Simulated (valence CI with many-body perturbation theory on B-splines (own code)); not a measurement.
# Fl CII: electric-dipole lines

Calculated by valence CI with perturbative core correlation (CI+MBPT): three valence electrons over a frozen Dirac-Fock core [Ne], radial functions for each j: 11 s, 11 p, 10 d, 8 f, 5 g, 2 h, with the one-electron correlation potential Σ1 (screened to all orders), the two-electron term Σ2, the three-electron term Σ3, Breit, model QED; selected single and double excitations, second order for the rest, scaled by the run's own slope (own B-spline code, finite nucleus).

No measured spectrum was set against this ion. As an estimate, large intervals hold to a few tenths of a per cent, small ones and those within an open d or f shell to about a per cent. The start configuration was taken from a lighter ion of the sequence.

Lines 51 to 100 of 568 in falling wavelength, among levels below 12554 eV, chosen from the strongest by gf and those to the six lowest levels. Wavelengths and rates use the calculated energies. Electric multipoles are in the length gauge with retardation, E1 and E2 with the static RPA response of the core. Weak lines are less certain than strong ones. Lines between different terms over intervals too small for the method are left out, as are lines whose strength nearly cancels. The highest levels of a list are the least certain.

Levels are named by their leading jj configuration (3d3/2^4 stands for four electrons in 3d with j = 3/2), which in mixed levels can hold well under half, so a name can repeat and another be missing. Letters in brackets count levels of one name in rising energy.

| λ vac (Å) | Upper | Lower | A (s⁻¹) | S (a.u.) |
| --- | --- | --- | --- | --- |
| 30.39 | (3p1/2^2 4d5/2) J=5/2 | (3p1/2^2 4p3/2) J=3/2 | 7.30e+11 | 6.06e-02 |
| 29.67 | (3s 3p1/2 3d3/2) J=3/2 [b] | (3s 3p1/2 3p3/2) J=3/2 [b] | 2.09e+09 | 1.08e-04 |
| 27.90 | (3s 3p1/2 3d3/2) J=3/2 [b] | (3s 3p1/2 3p3/2) J=5/2 | 2.83e+10 | 1.21e-03 |
| 27.44 | (3s 3p1/2 3d3/2) J=1/2 | (3s 3p1/2 3p3/2) J=3/2 [a] | 1.33e+10 | 2.71e-04 |
| 13.90 | (3p1/2 3d5/2^2) J=9/2 | (3s 3d3/2 3d5/2) J=7/2 [b] | 5.44e+11 | 7.22e-03 |
| 13.45 | (3s 3p3/2 3d5/2) J=3/2 [a] | (3s 3p3/2^2) J=3/2 | 1.30e+12 | 6.26e-03 |
| 13.38 | (3s 3d5/2^2) J=5/2 | (3s 3p3/2 3d5/2) J=3/2 [b] | 9.44e+11 | 6.70e-03 |
| 13.37 | (3p1/2 3d3/2 3d5/2) J=7/2 [b] | (3s 3d3/2^2) J=5/2 | 7.74e+11 | 7.31e-03 |
| 13.34 | (3s 3d5/2^2) J=9/2 | (3s 3p3/2 3d5/2) J=7/2 [b] | 7.87e+11 | 9.23e-03 |
| 13.34 | (3p1/2 3d5/2^2) J=9/2 | (3s 3d3/2 3d5/2) J=7/2 [a] | 1.12e+12 | 1.32e-02 |
| 13.21 | (3s 3d5/2^2) J=7/2 | (3s 3p3/2 3d5/2) J=5/2 [b] | 4.38e+12 | 3.99e-02 |
| 13.12 | (3p1/2 3d3/2 3d5/2) J=5/2 [b] | (3p1/2 3p3/2 3d3/2) J=3/2 [c] | 1.14e+12 | 7.60e-03 |
| 13.07 | (3s 3d3/2 3d5/2) J=3/2 [b] | (3s 3p3/2 3d3/2) J=1/2 [b] | 1.31e+12 | 5.77e-03 |
| 13.05 | (3s 3d3/2 3d5/2) J=7/2 [b] | (3s 3p3/2 3d3/2) J=5/2 [c] | 3.04e+12 | 2.66e-02 |
| 13.05 | (3s 3d3/2 3d5/2) J=5/2 [b] | (3s 3p3/2 3d3/2) J=5/2 [c] | 1.13e+12 | 7.47e-03 |
| 13.04 | (3p1/2 3d3/2 3d5/2) J=7/2 [a] | (3p1/2 3p3/2 3d3/2) J=7/2 | 6.88e+11 | 6.02e-03 |
| 13.03 | (3s 3d5/2^2) J=3/2 | (3s 3p3/2 3d5/2) J=3/2 [b] | 1.76e+12 | 7.68e-03 |
| 13.03 | (3p1/2 3d5/2^2) J=7/2 | (3p1/2 3p3/2 3d5/2) J=5/2 [b] | 3.94e+12 | 3.44e-02 |
| 12.99 | (3p1/2 3d5/2^2) J=5/2 | (3p1/2 3p3/2 3d5/2) J=3/2 [b] | 1.24e+12 | 8.04e-03 |
| 12.96 | (3p3/2 3d3/2 3d5/2) J=7/2 [b] | (3p3/2^2 3d3/2) J=7/2 | 1.88e+12 | 1.62e-02 |
| 12.94 | (3s 3p1/2 3d5/2) J=3/2 | (3s 3p1/2 3p3/2) J=1/2 | 2.62e+12 | 1.12e-02 |
| 12.94 | (3p1/2 3d5/2^2) J=3/2 | (3p1/2 3p3/2 3d5/2) J=1/2 | 1.19e+12 | 5.09e-03 |
| 12.93 | (3d3/2^2 3d5/2) J=5/2 [a] | (3p3/2 3d3/2^2) J=5/2 | 1.17e+12 | 7.51e-03 |
| 12.92 | (3s 3p1/2 3d5/2) J=5/2 [a] | (3s 3p1/2 3p3/2) J=5/2 | 1.00e+11 | 6.39e-04 |
| 12.92 | (3p3/2 3d3/2 3d5/2) J=5/2 [a] | (3p3/2^2 3d3/2) J=3/2 [a] | 1.36e+12 | 8.67e-03 |
| 12.91 | (3p3/2 3d3/2 3d5/2) J=3/2 [a] | (3p3/2^2 3d3/2) J=3/2 [a] | 1.22e+12 | 5.16e-03 |
| 12.90 | (3p1/2 3p3/2 3d5/2) J=3/2 [a] | (3p1/2 3p3/2^2) J=3/2 | 1.69e+12 | 7.15e-03 |
| 12.88 | (3s 3d3/2 3d5/2) J=1/2 | (3s 3p3/2 3d3/2) J=1/2 [b] | 2.93e+12 | 6.18e-03 |
| 12.85 | (3p3/2 3d3/2 3d5/2) J=3/2 [c] | (3p3/2^2 3d3/2) J=3/2 [b] | 2.55e+12 | 1.07e-02 |
| 12.84 | (3s 3d5/2^2) J=9/2 | (3s 3p3/2 3d5/2) J=7/2 [a] | 4.05e+12 | 4.23e-02 |
| 12.83 | (3s 3d3/2 3d5/2) J=5/2 [b] | (3s 3p3/2 3d3/2) J=3/2 [b] | 1.81e+12 | 1.13e-02 |
| 12.81 | (3d3/2^2 3d5/2) J=3/2 | (3p3/2 3d3/2^2) J=1/2 | 1.16e+12 | 4.83e-03 |
| 12.78 | (3d3/2^2 3d5/2) J=5/2 [a] | (3p3/2 3d3/2^2) J=3/2 [a] | 1.97e+12 | 1.22e-02 |
| 12.78 | (3d3/2^2 3d5/2) J=9/2 | (3p3/2 3d3/2^2) J=7/2 | 3.37e+12 | 3.47e-02 |
| 12.78 | (3p1/2 3d3/2 3d5/2) J=5/2 [a] | (3p1/2 3p3/2 3d3/2) J=3/2 [a] | 1.79e+12 | 1.11e-02 |
| 12.78 | (3s 3d5/2^2) J=3/2 | (3s 3p3/2 3d5/2) J=1/2 | 1.71e+12 | 7.05e-03 |
| 12.76 | (3s 3p3/2 3d5/2) J=1/2 | (3s 3p3/2^2) J=1/2 | 3.65e+12 | 7.50e-03 |
| 12.75 | (3p3/2 3d3/2 3d5/2) J=5/2 [d] | (3p3/2^2 3d3/2) J=3/2 [b] | 3.53e+12 | 2.17e-02 |
| 12.75 | (3p1/2 3d5/2^2) J=9/2 | (3p1/2 3p3/2 3d5/2) J=7/2 [b] | 2.49e+12 | 2.54e-02 |
| 12.74 | (3s 3d5/2^2) J=7/2 | (3s 3p3/2 3d5/2) J=7/2 [b] | 1.86e+12 | 1.52e-02 |
| 12.73 | (3p1/2 3d3/2 3d5/2) J=9/2 | (3p1/2 3p3/2 3d3/2) J=7/2 | 3.10e+12 | 3.16e-02 |
| 12.73 | (3d3/2^2 3d5/2) J=7/2 | (3p3/2 3d3/2^2) J=5/2 | 2.64e+12 | 2.15e-02 |
| 12.72 | (3d3/2^2 3d5/2) J=7/2 | (3p3/2 3d3/2^2) J=7/2 | 8.11e+11 | 6.59e-03 |
| 12.71 | (3p1/2 3d3/2 3d5/2) J=3/2 [a] | (3p1/2 3p3/2 3d3/2) J=1/2 [a] | 1.17e+12 | 4.74e-03 |
| 12.70 | (3s 3p3/2 3d5/2) J=5/2 [a] | (3s 3p3/2^2) J=5/2 | 2.61e+12 | 1.58e-02 |
| 12.69 | (3p3/2^2 3d5/2) J=3/2 | (3p3/2^3) J=3/2 | 4.74e+12 | 1.91e-02 |
| 12.69 | (3p3/2 3d3/2 3d5/2) J=7/2 [c] | (3p3/2^2 3d3/2) J=5/2 | 5.07e+12 | 4.09e-02 |
| 12.69 | (3d3/2^2 3d5/2) J=1/2 | (3p3/2 3d3/2^2) J=1/2 | 2.79e+12 | 5.62e-03 |
| 12.69 | (3d3/2^2 3d5/2) J=5/2 [b] | (3p3/2 3d3/2^2) J=3/2 [b] | 3.32e+12 | 2.01e-02 |
| 12.67 | (3p3/2 3d3/2 3d5/2) J=5/2 [c] | (3p3/2^2 3d3/2) J=5/2 | 2.52e+12 | 1.52e-02 |

The run behind this took 77 s on one thread of Arm Neoverse V1. The host was shared with other jobs, which can slow a run.
